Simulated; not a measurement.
Values are calculated unless marked as measured or tabulated.
Species: neutral americium. Configuration: [Rn] 5f7 7s1.5 7p0.5 (fractional occupations, a model configuration).

Code: a radial shooting solver on a logarithmic mesh with Libxc functionals. Model: Dirac Kohn-Sham, PBE, spin-unpolarised, spherical densities, point nucleus; open shells are shared between the two j in proportion to 2j + 1.

Energy parts (Ry):
| part | energy |
|---|---|
| total | -61041.7272 |
| kinetic | 76359.7383 |
| electron-nucleus | -159041.6603 |
| Hartree | 22657.2709 |
| exchange-correlation | -1017.0762 |

Orbitals (lengths in bohr, moments of r in powers of bohr; r(max) is where P^2 peaks; r(90%) holds 90 % of the orbital's charge):
orbital      occ.  eigenvalue (Ry)      <r>  r(90%)    r(max)  small-component weight
1s1/2           2        -9212.131  0.01299  0.0241  0.007638                1.38e-01
2s1/2           2        -1741.518  0.05371  0.0852   0.04615                3.27e-02
2p1/2           2        -1680.330  0.04332  0.0736   0.03265                3.28e-02
2p3/2           4        -1349.656  0.05398  0.0878   0.04199                2.73e-02
3s1/2           2        -444.0680   0.1401   0.207    0.1305                1.13e-02
3p1/2           2        -416.3828   0.1314   0.199    0.1206                1.12e-02
3p3/2           4        -339.5357   0.1505   0.226    0.1391                9.60e-03
3d3/2           4        -296.5201   0.1295   0.201    0.1067                9.50e-03
3d5/2           6        -281.2324   0.1351   0.209    0.1115                9.10e-03
4s1/2           2        -115.2277   0.3036   0.435    0.2900                4.14e-03
4p1/2           2        -102.6593   0.3015   0.437    0.2858                4.03e-03
4p3/2           4        -82.29977   0.3388   0.489    0.3212                3.41e-03
4d3/2           4        -62.54265   0.3342   0.495    0.3084                3.20e-03
4d5/2           6        -58.84259   0.3451   0.510    0.3185                3.05e-03
4f5/2           6        -32.83891   0.3313   0.512    0.2688                2.71e-03
4f7/2           8        -31.84813   0.3367   0.519    0.2732                2.65e-03
5s1/2           2        -25.88723   0.6265   0.884    0.5975                1.37e-03
5p1/2           2        -20.89812   0.6495   0.924    0.6130                1.27e-03
5p3/2           4        -15.89487   0.7292    1.04    0.6854                1.05e-03
5d3/2           4         -8.63417   0.8092    1.18    0.7345                8.49e-04
5d5/2           6         -7.89018   0.8372    1.22    0.7579                8.00e-04
6s1/2           2         -3.77623    1.388    1.98     1.267                3.29e-04
6p1/2           2         -2.33578    1.557    2.25     1.382                2.59e-04
6p3/2           4         -1.55702    1.822    2.65     1.589                1.88e-04
7s1/2         1.5         -0.32317    4.020    5.93     3.396                3.53e-05
5f5/2           3         -0.28528    1.334    2.19    0.9485                3.66e-04
5f7/2           4         -0.20042    1.397    2.32    0.9686                3.44e-04
7p1/2    0.166667         -0.12887    5.465    8.28     4.453                1.75e-05
7p3/2    0.333333         -0.08784    6.533    9.90     5.288                1.22e-05

The highest occupied level is 7p3/2 at -1.195 eV. The density falls to 0.001 e/bohr^3 at r = 5.22 bohr. Summed over all electrons, <r^2> = 107.9 bohr^2, which gives a Langevin (diamagnetic) susceptibility term of -85.5 x 10^-6 cm^3/mol.

Cost: the run behind this took 0.34 s on one thread (processor not recorded).
